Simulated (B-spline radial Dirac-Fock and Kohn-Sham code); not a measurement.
**X-ray lines that fill the M3 vacancy in Sg⁴⁺**

System: Sg⁴⁺ in the configuration [Rn] 5f14 6d2 (predicted ground configuration).

The run's input, task.json:

```json
{"items": [{
  "Z": 106,
  "q": 4,
  "cfg": [[1, 0, 2], [2, 0, 2], [2, 1, 6], [3, 0, 2], [3, 1, 6], [3, 2, 10], [4, 0, 2], [4, 1, 6], [4, 2, 10], [4, 3, 14], [5, 0, 2], [5, 1, 6], [5, 2, 10], [5, 3, 14], [6, 0, 2], [6, 1, 6], [6, 2, 2]],
  "A": 269,
  "rrms": 5.9666,
  "do": ["binding", "quiet", "decay"],
  "holes": ["K", "L1", "L2", "L3", "M1", "M2", "M3", "M4", "M5", "N1", "N2", "N3", "N4", "N5", "N6", "N7"]
}]}
```

Run with: `python xray_run.py task.json out`

Calculated with a radial B-spline solver, using independent-particle rates on relativistic LDA orbitals of the hole state (multipoles up to L = 3, Coulomb Auger matrix elements, transition energies from Dirac-Fock).

| line | multipole | energy (eV) | rate (s⁻¹) | share (%) |
| --- | --- | --- | --- | --- |
| M3-M4 | E1 | 724.2 | 3.28e+11 | 0.0658 |
| M3-M5 | E1 | 1065.8 | 1.03e+13 | 2.06 |
| M3-N1 | E1 | 3914.7 | 8.25e+13 | 16.6 |
| M3-N2 | E2 | 4140.3 | 3.25e+11 | 0.0652 |
| M3-N3 | E2 | 4671.1 | 2.86e+11 | 0.0575 |
| M3-N4 | E1 | 5020.6 | 3.57e+13 | 7.16 |
| M3-N5 | E1 | 5111.2 | 2.56e+14 | 51.4 |
| M3-N6 | E2 | 5572.2 | 8.76e+11 | 0.176 |
| M3-N7 | E2 | 5597.5 | 5.23e+12 | 1.05 |
| M3-O1 | E1 | 5758.0 | 2.26e+13 | 4.53 |
| M3-O2 | E2 | 5856.0 | 8.10e+10 | 0.0163 |
| M3-O3 | E2 | 5998.0 | 9.01e+10 | 0.0181 |
| M3-O4 | E1 | 6142.0 | 9.10e+12 | 1.83 |
| M3-O5 | E1 | 6163.0 | 6.74e+13 | 13.5 |
| M3-P1 | E1 | 6266.1 | 4.94e+12 | 0.992 |
| M3-O6 | E2 | 6329.7 | 9.49e+10 | 0.0190 |
| M3-O7 | E2 | 6333.3 | 5.78e+11 | 0.116 |
| M3-P4 | E1 | 6363.6 | 2.19e+11 | 0.0440 |
| M3-P5 | E1 | 6365.3 | 1.61e+12 | 0.324 |

The listed lines hold 100.0 % of the radiative rate. The radiative width is 0.328 eV in the length form and 0.327 eV in the velocity form; the two differ because the transition energies are not eigenvalue differences of the potential that gave the orbitals.
